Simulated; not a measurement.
The hassium ion Hs4+, 104 electrons, occupied as [Hg] 5f14 6p5 6d4 7s1 (not the ground configuration). All-electron calculation, scalar-relativistic Kohn-Sham, BLYP, spin-polarised, spherical densities, point nucleus; open shells are filled with parallel spins first (spin-orbit coupling, left out, can overturn this in heavy ions). Program: a radial shooting solver on a logarithmic mesh with Libxc functionals.

Local quantities along the radius. ELF = 1/(1 + alpha^2) is the electron localisation function; alpha = (tau - tau_W)/tau_unif compares the Pauli kinetic energy density with that of the uniform gas (summed over spins). tau is taken from the large components.

r (bohr)    ELF    alpha
0.001003  1.000  0.01778
0.001168  1.000  0.02021
0.00136   0.999  0.02322
0.001583  0.999  0.02701
0.001843  0.999  0.03187
0.002146  0.999  0.03821
0.002498  0.998  0.04668
0.002908  0.997  0.05824
0.003385  0.995  0.07439
0.003973  0.990  0.09901
0.004625  0.982   0.1338
0.005384  0.967   0.1862
0.006268  0.934   0.2667
0.007297  0.867   0.3909
0.008495  0.750   0.5781
0.009889  0.587   0.8392
0.01151   0.434    1.142
0.0134    0.346    1.375
0.01573   0.341    1.389
0.01831   0.417    1.182
0.02132   0.547   0.9101
0.02481   0.671   0.6997
0.02889   0.743   0.5888
0.03363   0.748   0.5797
0.03915   0.679   0.6871
0.04558   0.532   0.9387
0.05306   0.385    1.264
0.06227   0.356    1.346
0.07249   0.468    1.067
0.08439   0.624   0.7770
0.09824   0.696   0.6606
0.1144    0.642   0.7466
0.1331    0.464    1.075
0.155     0.335    1.409
0.1804    0.416    1.185
0.2101    0.610   0.7991
0.2465    0.706   0.6461
0.287     0.643   0.7454
0.3341    0.430    1.152
0.3889    0.290    1.565
0.4528    0.417    1.183
0.5271    0.611   0.7986
0.6137    0.643   0.7458
0.7144    0.571   0.8667
0.8317    0.485    1.031
0.976     0.452    1.100
1.136     0.476    1.049
1.323     0.503   0.9950
1.54      0.505   0.9907
1.793     0.495    1.011
2.087     0.481    1.039
2.429     0.442    1.123
2.828     0.350    1.364
3.293     0.206    1.965
3.864     0.071    3.612
4.498     0.015    8.211
5.237     0.002    24.39
6.096     0.000    98.05

On this mesh the ELF has minima near r = 0.016, 0.062, 0.16, 0.39, 0.98 bohr, which separate the shells, and maxima near 0.034 (0.75), 0.098 (0.70), 0.25 (0.71), 0.61 (0.64), 1.5 (0.50).

The run behind this needed 0.54 s of wall time on one thread of Arm Neoverse N1. The host was shared with other jobs.
